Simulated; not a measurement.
# Reading a saddle point

A first-order saddle point of CH$_{5}$AlF$_{2}$O, closed shell, PBE0-D4/def2-TZVP, with one imaginary mode of 1258i cm⁻¹:

| atom | x (Å) | y (Å) | z (Å) |
| --- | --- | --- | --- |
| Al1 | -0.6946 | 0.1848 | -0.7594 |
| O2 | 1.0660 | 0.5040 | -1.1103 |
| F3 | -1.2101 | -1.1856 | -1.5217 |
| F4 | -1.6744 | 1.5053 | -0.7958 |
| H5 | 0.9034 | 0.1159 | 0.0298 |
| C6 | 0.0182 | -0.1879 | 1.1613 |
| H7 | 1.5801 | -0.0664 | -1.6893 |
| H8 | -0.4243 | 0.6277 | 1.7376 |
| H9 | -0.5554 | -1.1073 | 1.3229 |
| H10 | 0.9910 | -0.3904 | 1.6250 |

Computed with an electronic-structure code (basis: def2-TZVPP and def2-QZVPP); correlated methods freeze the cores. Extrapolation: Hartree–Fock as exp(−7.88 √X), correlation as X^−2.97.

**Question.** Which contacts change along the imaginary mode, and what lies on either side? (A judgement: the text doesn't fix the answer.)

**Answer.** Computed: The step is AlHOF₂ ([OH][Al]([F])[F]) + CH₄ → CH₃AlF₂ ([CH3][Al]([F])[F]) + H₂O (still joined by a long Al–O bond), with the molecules in contact on both sides. Shortening one way: Al1–C6, O2–H5; lengthening the same way: Al1–O2, H5–C6.
```csv
pair,one side (Å),saddle (Å),other side (Å)
Al1–C6,2.62,2.08,1.94
O2–H5,2.49,1.22,0.96
Al1–O2,1.68,1.82,1.98
H5–C6,1.10,1.47,3.10
```

**Question.** Which side is lower, and how far does the saddle lie above each? (An estimate is asked for; the value comes from the calculation.)

**Answer.** Computed: The side with Al1–O2, H5–C6 short is lower by 0.450 eV; the saddle lies 1.441 eV above it and 0.991 eV above the other (CCSD(T) at an estimated basis limit (MP2 extrapolated from triple and quadruple zeta, plus CCSD(T) − MP2 in triple zeta); electronic energies).

The T1 diagnostic stays at or below 0.012.

Labels in which every atom is bracketed show which atoms are joined, not bond orders.

For scale, one of the runs: CCSD(T)/def2-TZVPP, 236 basis functions, launched by `dft run in.yaml --threads 4 --pin off --events-out ev --progress --plain --max-ram 9574MiB`. Hardware: 4 CPU threads of an AMD EPYC, shared host. Wall time 3.9 min; peak host memory 4.6 GiB.
